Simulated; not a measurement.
Two members of one family (Si nanocrystals, cubic, H-capped), computed with an electronic-structure code in the gas phase. Binding counts from free atoms in the multiplicity of their measured ground term, without zero-point energy. The structures are stationary points that may keep the symmetry of their start.

First: Si17H24 (singlet, charge 0, PBE-D4/def2-SVP geometry).

Cartesian coordinates in Å:
```
Si -2.639 3.598 0.238
Si -1.707 0.117 2.668
Si 0.594 -2.744 -2.908
Si -0.086 -2.793 0.869
Si -1.058 0.291 -1.176
Si 1.002 2.518 1.160
Si 2.657 -0.508 -0.565
Si 1.998 -0.538 3.219
Si -2.583 2.046 -1.535
Si -0.980 -1.009 -3.138
Si -1.675 -1.070 0.636
Si -0.476 4.321 0.831
Si 0.381 1.161 2.978
Si -0.020 -4.102 -1.086
Si 2.724 -1.814 -2.522
Si 2.035 -1.851 1.264
Si 1.070 1.213 -0.796
H -3.460 4.797 -0.173
H -3.309 2.969 1.434
H -1.912 -0.868 3.792
H -2.832 1.119 2.712
H 0.631 -3.578 -4.169
H -0.466 -3.649 2.056
H 2.386 3.058 1.442
H 4.013 0.100 -0.289
H 1.664 -1.399 4.414
H 3.357 0.079 3.443
H -3.963 1.481 -1.771
H -2.154 2.769 -2.789
H -2.348 -1.585 -3.415
H -0.603 -0.116 -4.295
H -3.031 -1.675 0.351
H -0.548 5.175 2.073
H 0.064 5.174 -0.291
H 0.343 2.005 4.232
H -1.378 -4.710 -1.340
H 0.978 -5.221 -0.923
H 3.740 -2.918 -2.368
H 3.127 -0.959 -3.698
H 3.041 -2.971 1.412
H 1.424 2.087 -1.978
```

```csv
level,HOMO (eV),LUMO (eV),gap (eV),binding per atom (eV)
PBE-D4/def2-SVP,-6.20,-2.01,4.19,3.26
r2SCAN-D4/def2-TZVP,-6.40,-2.02,4.38,3.27
B3LYP-D4/def2-TZVP,-6.95,-1.50,5.45,3.24
PBE0-D4/def2-SVP,-7.17,-1.36,5.81,3.26
PBE0-D4/def2-TZVP,-7.11,-1.44,5.67,3.26
```

Second: Si19H28 (singlet, charge 0, PBE-D4/def2-SVP geometry).

```xyz
47

Si   -1.0219    3.1684   -2.3011
Si    2.4399    3.1206   -0.8280
Si   -3.8447    1.0595   -0.6855
Si   -0.2955    0.9491    0.7230
Si   -3.1233   -1.0347    2.3559
Si   -1.6578   -2.1442   -1.0821
Si    0.4431   -1.0828    3.8741
Si    1.1421   -0.0515   -2.6859
Si    1.8800   -2.1910    0.4237
Si    3.1817    0.9649    2.3063
Si   -3.1137    2.1417   -2.6453
Si    0.5770    1.7594   -1.3002
Si    4.1138    2.0431    0.4318
Si   -0.7274   -1.4199   -3.1229
Si   -2.2181   -0.3297    0.2998
Si    1.3131   -0.3773    1.8030
Si   -1.6075   -2.2309    3.7051
Si   -0.0067   -3.5056   -0.0939
Si    2.7215   -1.4665   -1.6556
H    -0.4857    3.7077   -3.6039
H    -1.2313    4.3364   -1.3672
H     1.9398    4.2934   -0.0198
H     3.0203    3.6568   -2.1135
H    -4.1916    2.1251    0.3258
H    -5.0954    0.2634   -0.9664
H    -0.6584    2.1163    1.6130
H    -3.5307    0.2064    3.1114
H    -4.3648   -1.8576    2.1139
H    -2.9005   -2.9620   -1.3500
H     0.2078    0.1570    4.7035
H     1.4594   -1.9353    4.5923
H     1.7019    0.4787   -3.9847
H     2.9162   -3.0394    1.1260
H     2.7157    2.0334    3.2672
H     4.2318    0.1384    3.0072
H    -4.1234    3.1979   -3.0296
H    -3.0246    1.1558   -3.7778
H     5.1138    3.0725    0.9030
H     4.8454    1.0471   -0.4265
H    -1.7468   -0.7034   -3.9700
H    -0.2551   -2.6362   -3.8855
H    -1.3840   -3.6061    3.1369
H    -2.1976   -2.3901    5.0857
H    -0.5354   -4.2144    1.1262
H     0.4079   -4.5524   -1.1012
H     4.0556   -0.7821   -1.5020
H     2.9144   -2.6796   -2.5362
```

Q: Estimate how these quantities change from the first to the second (second minus first).

A: 
```json
{"level": "PBE-D4/def2-SVP", "Δ HOMO (eV)": "-0.02", "Δ LUMO (eV)": "-0.02", "Δ gap (eV)": "0.00", "Δ binding per atom (eV)": "-0.02"}
{"level": "r2SCAN-D4/def2-TZVP", "Δ HOMO (eV)": "-0.03", "Δ LUMO (eV)": "-0.04", "Δ gap (eV)": "-0.01", "Δ binding per atom (eV)": "-0.02"}
{"level": "B3LYP-D4/def2-TZVP", "Δ HOMO (eV)": "-0.03", "Δ LUMO (eV)": "-0.02", "Δ gap (eV)": "0.01", "Δ binding per atom (eV)": "-0.02"}
{"level": "PBE0-D4/def2-SVP", "Δ HOMO (eV)": "-0.02", "Δ LUMO (eV)": "-0.03", "Δ gap (eV)": "-0.01", "Δ binding per atom (eV)": "-0.02"}
{"level": "PBE0-D4/def2-TZVP", "Δ HOMO (eV)": "-0.03", "Δ LUMO (eV)": "-0.03", "Δ gap (eV)": "0.00", "Δ binding per atom (eV)": "-0.02"}
```

Wall-clock times with 41 to 47 atoms in the input: PBE0-D4/def2-SVP single point (2 runs), 3.9 to 17 s each; PBE-D4/def2-SVP single point (2 runs), 4.2 to 17 s each; B3LYP-D4/def2-TZVP single point (2 runs), 6 to 21 s each; r2SCAN-D4/def2-TZVP single point (2 runs), 6.5 to 23 s each; PBE-D4/def2-SVP relaxation (2 runs), 20 to 32 s each; PBE0-D4/def2-TZVP single point (8 runs), 7 to 69 s each. They ran on one NVIDIA H100 GPU, with 2 threads of AMD EPYC 7R13. Launch command of the longest: `dft run in.yaml --threads 2 --pin off --events-out ev --progress --plain --max-ram 22528MiB --backend cuda --devices 0, --max-vram 18GiB`. The times give a sense of scale, and aren't a controlled comparison. The hosts and some GPUs were shared with other jobs. The program was a development build.
